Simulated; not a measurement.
`F[C@H]1C[C@@H]1[ZnH]` + `C[SiH2]O` → `C[SiH2][O][ZnH]` + `FC1CC1` at 400 K and 1 bar (ligand exchange at a Zn–C bond).

Program: an electronic-structure code. Geometries: PBE0-D4/def2-TZVP. ΔE: electronic, gas phase. CCSD(T)/CBS is the MP2 limit (def2-TZVPP, def2-QZVPP) plus CCSD(T) − MP2 in def2-TZVPP, frozen cores. This one scheme is used for every species. Scalar relativity is left out up to krypton. Each species was taken in one conformer, which may not be the lowest.

```
               species  CCSD(T)/CBS energy (Eh)  H − E (kJ/mol)  S (J/(mol·K))
`F[C@H]1C[C@@H]1[ZnH]`              -1995.27171           211.0          357.0
            `C[SiH2]O`               -405.96945           203.1          323.7
     `C[SiH2][O][ZnH]`              -2184.36423           202.0          395.7
              `FC1CC1`               -216.91305           214.2          293.5
```

H − E and S are ideal-gas, rigid-rotor, harmonic terms from PBE0-D4/def2-TZVP, for one conformer and one mirror image of each species. 1 Eh = 2625.50 kJ/mol, R = 8.31446 J/(mol·K).

By hand: ΔE, ΔH, ΔS and ΔG.

ΔE = (-2184.36423) + (-216.91305) − (-1995.27171) − (-405.96945) = -0.03612 Eh = -94.8 kJ/mol. Δ(H − E) = 202.0 + 214.2 − 211.0 − 203.1 = 2.1, so ΔH = -92.7 kJ/mol. ΔS = 395.7 + 293.5 − 357.0 − 323.7 = 8.5 J/(mol·K). ΔG = -92.7 − 400 × (8.5)/1000 = -96.1 kJ/mol.

By hand: the equilibrium constant, and the temperature at which ΔG would vanish if ΔH and ΔS stayed fixed.

log₁₀ K = −ΔG/(RT ln 10) = 12.5. ΔH and −TΔS have one sign here, so there is no such temperature.

The number of gas molecules stays the same, so ΔS is small and ΔH decides. A doubt of 5 kJ/mol in ΔE shifts log₁₀ K by 0.7 here. Other conformers and mirror images would add mixing entropy, several J/(mol·K) or more a flexible species. Modes under 60 cm⁻¹, often nearly free rotors, make the harmonic entropy too high. These are equilibria of isolated gas molecules and say nothing of rates. Largest T1 diagnostic: 0.015 (customary marks: 0.02 for closed shells, 0.045 for open ones).

ΔS is within the doubt of such terms, so its sign, and with it that verdict, could turn.

Wall-clock times of runs on species here (9 to 10 atoms): PBE0-D4/def2-TZVPP single point (4 runs), 2.6 to 4.6 s each on 2 to 4 threads; MP2/def2-QZVPP single point, 21 s on 2 threads; PBE0-D4/def2-TZVP relaxation (4 runs), 18 to 55 s each on 2 to 4 threads, plus one NVIDIA H100 GPU for one of the runs; PBE0-D4/def2-TZVP vibrational analysis (4 runs), 61 s to 2.4 min each on 2 to 4 threads, plus one NVIDIA H100 GPU for one of the runs. They ran on AMD EPYC 7R13 or Intel Xeon at 2.6 GHz (where recorded). Some hosts and some GPUs were shared with other jobs. The program was a development build.
